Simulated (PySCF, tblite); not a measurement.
Isomers of C8H9N. Method: GFN2-xTB as coded in tblite; computed harmonic values from a numerical Hessian at the method's own geometry, unscaled. The method is semi-empirical: single wavenumbers can be off by several per cent or more. One conformer each.

Electronic energies: PBE0/pcSseg-1 single points on the GFN2-xTB geometries (PySCF, gas phase).

```
                     SMILES  electronic energy, lowest = 0 (kcal/mol)
             C/C=N\c1ccccc1                                       2.0
             C=C(C)c1ccncc1                                       4.5
C/N=C\C1=C[C@@H]2C=C[C@H]12                                      82.4
             C/C=C/c1ccncc1                                       2.3
               C=Cc1cnccc1C                                       4.2
               C=Cc1ccccc1N                                       0.0
            c1cc(C2CC2)ccn1                                       8.7
```

Problem. How do GFN2-xTB zero-point energies change the relative energies?

Solution. 
| SMILES | ZPE (kcal/mol) | of it from modes above 1550 cm⁻¹ | electronic (kcal/mol) | with ZPE, lowest = 0 (kcal/mol) | lowest mode (cm⁻¹) | rings |
| --- | --- | --- | --- | --- | --- | --- |
| C=Cc1ccccc1N | 91.3 | 47.8 | 0.0 | 0.0 | 89 | 1 |
| C/C=N\c1ccccc1 | 91.1 | 46.3 | 2.0 | 1.8 | 20 | 1 |
| C/C=C/c1ccncc1 | 91.1 | 43.9 | 2.3 | 2.1 | 24 | 1 |
| C=Cc1cnccc1C | 91.1 | 46.3 | 4.2 | 4.0 | 88 | 1 |
| C=C(C)c1ccncc1 | 91.2 | 44.2 | 4.5 | 4.4 | 54 | 1 |
| c1cc(C2CC2)ccn1 | 92.5 | 44.1 | 8.7 | 9.8 | 69 | 2 |
| C/N=C\C1=C[C@@H]2C=C[C@H]12 | 90.4 | 46.2 | 82.4 | 81.4 | 12i | 2 |

The zero-point energies span 2.1 kcal/mol, from `C/N=C\C1=C[C@@H]2C=C[C@H]12` to `c1cc(C2CC2)ccn1`. Slightly imaginary modes are left out of the zero-point energy: `C/N=C\C1=C[C@@H]2C=C[C@H]12` 12.4i cm⁻¹. The order is unchanged.

Problem. And how do the electronic energies of GFN2-xTB itself compare?

Solution. `C=Cc1ccccc1N` 7.9; `C/C=N\c1ccccc1` 0.0; `C/C=C/c1ccncc1` 2.9; `C=Cc1cnccc1C` 3.7; `C=C(C)c1ccncc1` 4.4; `c1cc(C2CC2)ccn1` 1.6; `C/N=C\C1=C[C@@H]2C=C[C@H]12` 64.8 kcal/mol, lowest = 0. Against the energies above, taken from the same isomer `C=Cc1ccccc1N`, the largest difference is 25.5 kcal/mol.

Problem. What do entropy and thermal enthalpy add at 298.15 K and 1 bar (rigid rotor, harmonic oscillator, one conformer each)?

Solution. 
| SMILES | point group | symmetry number | S (cal/(mol K)) | H − H(0) (kcal/mol) | ZPE + H − H(0) − TS (kcal/mol) |
| --- | --- | --- | --- | --- | --- |
| C=Cc1ccccc1N | C1 | 1 | 88.2 | 5.82 | 70.9 |
| C=Cc1cnccc1C | C1 | 1 | 89.5 | 5.92 | 70.3 |
| C=C(C)c1ccncc1 | C1 | 1 | 89.6 | 5.83 | 70.4 |
| c1cc(C2CC2)ccn1 | Cs | 1 | 85.7 | 5.30 | 72.2 |

Not tabulated: `C/C=N\c1ccccc1` (lowest mode only 20 cm⁻¹); `C/C=C/c1ccncc1` (lowest mode only 24 cm⁻¹); `C/N=C\C1=C[C@@H]2C=C[C@H]12` (lowest mode only 12i cm⁻¹).

Wall-clock times with 18 atoms in the input, where recorded: PBE0/pcSseg-1 NMR shielding in PySCF (7 runs), 16 s to 2.6 min each. They ran on one thread of Arm Neoverse N1 or Intel Xeon at 2.5 GHz (where recorded). Each time covers all that its run computed. Some hosts were shared, so the times are rough.
